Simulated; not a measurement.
Values are calculated unless marked as measured or tabulated.
The francium ion Fr66+, configuration [Ar] 3d2 4d1 (not the ground configuration). Code: a radial shooting solver on a logarithmic mesh with Libxc functionals. Model: Dirac Kohn-Sham, PBE, spin-unpolarised, spherical densities, point nucleus; open shells fill j = l - 1/2 first.

Normalised radial functions P(r) = r R(r) (large component), r in bohr:

```
   r/bohr * 3p3/2, o 3d3/2 (the largest magnitude, 2.82, reaches the edge; | marks zero, & curves that meet)
0.0008225                             &
0.0009274                             &
 0.001037                             &
  0.00117                             &
 0.001308                             &
 0.001475                             &
 0.001663                             &
  0.00186                             &
 0.002097                             &
 0.002365                             &
 0.002645                             o*
 0.002982                             o*
 0.003362                             o*
 0.003761                             o*
  0.00424                             o*
 0.004743                             o *
 0.005348                             o *
 0.006029                             o *
 0.006744                             o  *
 0.007604                             o   *
 0.008573                             o   *
 0.009589                             o    *
  0.01081                             |o    *
  0.01219                             |o     *
  0.01363                             |o      *
  0.01537                             |o       *
   0.0172                             | o        *
  0.01939                             | o         *
  0.02186                             |  o         *
  0.02445                             |   o          *
  0.02757                             |    o          *
  0.03108                             |     o         *
  0.03477                             |      o        *
   0.0392                             |        o      *
  0.04384                             |          o   *
  0.04943                             |            &
  0.05574                             |         *     o
  0.06234                             |     *           o
  0.07029                             *                    o
  0.07925                        *    |                      o
  0.08864                  *          |                        o
  0.09995            *                |                         o
   0.1127       *                     |                          o
    0.126    *                        |                          o
   0.1421  *                          |                        o
    0.159   *                         |                      o
   0.1792     *                       |                  o
   0.2021        *                    |               o
    0.226             *               |           o
   0.2548                 *           |       o
   0.2873                     *       |    o
   0.3214                        *    |  o
   0.3624                           * | o
   0.4086                            *|o
    0.457                             &
   0.5152                             &
   0.5763                             &
   0.6498                             &
   0.7326                             &
   0.8195                             &
   0.9239                             &
```

3p3/2: eigenvalue -8014.6 eV, 1 radial node at r = 0.0710 bohr, <r> = 0.157 bohr, 90 % of the charge inside 0.233 bohr. 3d3/2: eigenvalue -7662.2 eV, 0 radial nodes, <r> = 0.134 bohr, 90 % of the charge inside 0.205 bohr.

Timing: the run behind this needed 0.06 s of wall time on one thread (processor not recorded).
